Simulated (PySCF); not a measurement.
Ranking problems on computed properties.

All species are isolated and taken at one optimised geometry, non-relativistic unless stated; the electronic structure was computed with PySCF and density fitting.

Dipoles, sizes and rotational constants follow the conformer. The torsions of the flexible species, by atom-mapped SMILES:
- `[N:1]#[C:2][C:3]1=[N:4][C@@H:5]1[C:6]([F:7])([F:8])[F:9]`: N4–C5–C6–F7 -159°
- `[CH3:1][C:2]([F:3])([F:4])[S@@:5](=[O:6])[O-:7]`: C1–C2–S5–O6 -57°
- `[cH:1]1[cH:2][cH:3][c:4](-[c:5]2[cH:6][n:7][n:8][n-:9]2)[cH:10][cH:11]1`: C3–C4–C5–C6 180°
- `[CH3:1][n+:2]1[cH:3][s:4][c:5]([CH:6]2[CH2:7][CH2:8]2)[cH:9]1`: S4–C5–C6–C7 36°
- `[CH2:1]=[CH:2][C:3](=[O:4])[CH:5]=[CH2:6]`: C1–C2–C3–O4 0°, C2–C3–C5–C6 180°
- `[CH3:1][N:2]([CH3:3])[c:4]1[cH:5][s:6][cH:7][c:8]1[Cl:9]`: C1–N2–C4–C5 -10°
- `[CH3:1][C:2]([CH3:3])=[CH:4][CH2:5][C@@H:6]([F:7])[CH2:8][Cl:9]`: C2–C4–C5–C6 101°, C4–C5–C6–F7 71°, C5–C6–C8–Cl9 71°
- `[CH2:1]=[C:2]([CH3:3])[C@@:4]1([SiH3:5])[CH:6]=[CH:7][O:8][SiH2:9]1`: C1–C2–C4–Si5 -128°
- `[CH2:1]=[CH:2][SiH:3]([CH:4]=[CH2:5])[C:6](=[CH2:7])[O:8][SiH3:9]`: C1–C2–Si3–C4 1°, C2–Si3–C4–C5 104°, C2–Si3–C6–C7 -117°, Si3–C6–O8–Si9 -175°
- `[CH:1]#[C:2][Si@@H:3]([O:4][CH:5]1[CH2:6][CH2:7]1)[SiH2:8][CH3:9]`: C2–Si3–O4–C5 -53°, Si3–O4–C5–C6 83°, C2–Si3–Si8–C9 -45°
- `[CH3:1][S:2][c:3]1[cH:4][cH:5][cH:6][c:7]([NH3+:8])[cH:9]1`: C1–S2–C3–C4 -2°

The conformers of `C[C@@H]1[C@H](F)COS1(=O)=O` aren't listed.

(1) Rank by smallest rotational constant, lowest first (GFN2-xTB).
A. `C=CC(C=C)=O`
B. `C1=CC=C(C2=CN=N[N-]2)C=C1`
C. `FC(F)([S@]([O-])=O)C`
D. `N#CC1=N[C@@H]1C(F)(F)F`
E. `C[n+]1csc(C2CC2)c1`

(2) Give the two extremes of that set in cm⁻¹.

(3) Rank by HOMO–LUMO gap, lowest first (PBE0/pcSseg-1 at GFN2-xTB geometries).
A. `c1scc(c1Cl)N(C)C`
B. `C[C@@H]1[C@H](F)COS1(=O)=O`
C. `C=CC(=O)C=C`
D. `N#CC1=N[C@@H]1C(F)(F)F`
E. `CC(C)=CC[C@@H](F)CCl`

(4) Give the two extremes of that set in kcal/mol.

(5) Rank by dipole moment, highest first (PBE0/pcSseg-1 at GFN2-xTB geometries).
A. `C=C(C)[C@@]1([SiH3])C=CO[SiH2]1`
B. `CN(C)c1cscc1Cl`
C. `CC(C)=CC[C@@H](F)CCl`
D. `N#CC1=N[C@@H]1C(F)(F)F`
E. `O([Si@H](C#C)[SiH2]C)C1CC1`
F. `C=CC(=O)C=C`
G. `C=C[SiH](C=C)C(=C)O[SiH3]`

(6) Rank by HOMO energy, lowest first (PBE0/pcSseg-1 at GFN2-xTB geometries).
A. `C=CC(=O)C=C`
B. `N#CC1=N[C@@H]1C(F)(F)F`
C. `CSC1=CC=CC([NH3+])=C1`
D. `c1scc(Cl)c1N(C)C`
E. `C#C[Si@@H](OC1CC1)[SiH2]C`
F. `C=C[SiH](C=C)C(=C)O[SiH3]`

## Answers

(1) B (0.590 GHz), E (0.773 GHz), D (0.956 GHz), C (1.604 GHz), A (1.890 GHz).

(2) `c1ccc(-c2cnn[n-]2)cc1`: 0.0197 cm⁻¹; `C=CC(=O)C=C`: 0.0631 cm⁻¹.

(3) C (5.17 eV), A (5.50 eV), D (6.06 eV), E (7.37 eV), B (9.54 eV).

(4) `C=CC(=O)C=C`: 119 kcal/mol; `C[C@@H]1[C@H](F)COS1(=O)=O`: 220 kcal/mol.

(5) F (2.51 D), D (1.91 D), B (1.73 D), E (1.29 D), A (0.88 D), C (0.73 D), G (0.32 D).

(6) C (-9.76 eV), B (-9.39 eV), E (-7.57 eV), A (-7.45 eV), F (-7.04 eV), D (-5.94 eV).

Timing: 12 timed runs behind this (PBE0/pcSseg-1 NMR shielding; inputs of 10 to 21 atoms) needed 18 to 95 s of wall time each (median 41 s), on one thread of various Arm Neoverse and Intel Xeon processors (where recorded). Some hosts were shared, so the times are rough.
